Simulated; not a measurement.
The numbers below are computed, except where a source is named.
All-electron atom: Cm V in [Rn] 5f6. Level of theory: scalar-relativistic Kohn-Sham, LDA (Slater exchange, Perdew-Wang correlation), spin-polarised, spherical densities, finite nucleus; open shells are filled with parallel spins first (spin-orbit coupling, left out, can overturn this in heavy ions); Fermi nuclear charge, rms radius 5.8153 fm (a radial shooting solver on a logarithmic mesh with Libxc functionals).

Local quantities along the radius. ELF = 1/(1 + alpha^2) is the electron localisation function; alpha = (tau - tau_W)/tau_unif compares the Pauli kinetic energy density with that of the uniform gas (summed over spins); s = |grad rho|/(2 (3 pi^2)^(1/3) rho^(4/3)) is the reduced gradient. tau is taken from the large components.

r (bohr),ELF,alpha,s
0.0007114,1.000,0.01755,1.117
0.0009564,1.000,0.01999,0.9615
0.001296,0.999,0.02366,0.8412
0.001757,0.999,0.02926,0.7550
0.002362,0.999,0.03800,0.6999
0.003201,0.997,0.05342,0.6703
0.004338,0.993,0.08239,0.6666
0.005832,0.981,0.1402,0.6872
0.007904,0.930,0.2746,0.7270
0.01071,0.741,0.5907,0.7536
0.0144,0.434,1.142,0.6758
0.01952,0.344,1.380,0.4353
0.02624,0.544,0.9146,0.2848
0.03557,0.737,0.5972,0.3367
0.0482,0.656,0.7245,0.4567
0.06481,0.374,1.292,0.4079
0.08783,0.487,1.027,0.2032
0.119,0.703,0.6494,0.3137
0.16,0.445,1.116,0.4480
0.2169,0.407,1.207,0.1716
0.294,0.713,0.6340,0.2870
0.3952,0.490,1.020,0.5379
0.5356,0.371,1.301,0.3221
0.7259,0.642,0.7475,0.3833
0.976,0.455,1.095,0.5260
1.323,0.510,0.9810,0.5354
1.793,0.597,0.8223,0.8955
2.41,0.308,1.501,1.967
3.266,0.023,6.555,5.839
4.427,0.000,77.56,25.67

On this mesh the ELF has minima near r = 0.020, 0.075, 0.19, 0.46, 1.1 bohr, which separate the shells, and maxima near 0.036 (0.74), 0.12 (0.70), 0.29 (0.71), 0.73 (0.64), 1.8 (0.60).

Self-consistent cycle (total energy in hartree, residual of the potential): 1: -31145.56840, 3e+01; 2: -31175.67178, 1e+01; 3: -31181.85077, 1e+00; 4: -31181.23305, 1e+00; 5: -31181.38035, 2e-01; 6: -31181.39133, 5e-02; 7: -31181.39243, 4e-03; 8: -31181.39245, 3e-03; 9: -31181.39247, 1e-04; 10: -31181.39247, 6e-05; 11: -31181.39247, 4e-06; 12: -31181.39247, 2e-06; 13: -31181.39247, 3e-08; 14: -31181.39247, 9e-09.

The calculation behind this took 0.44 s (wall time) on one thread (processor not recorded).
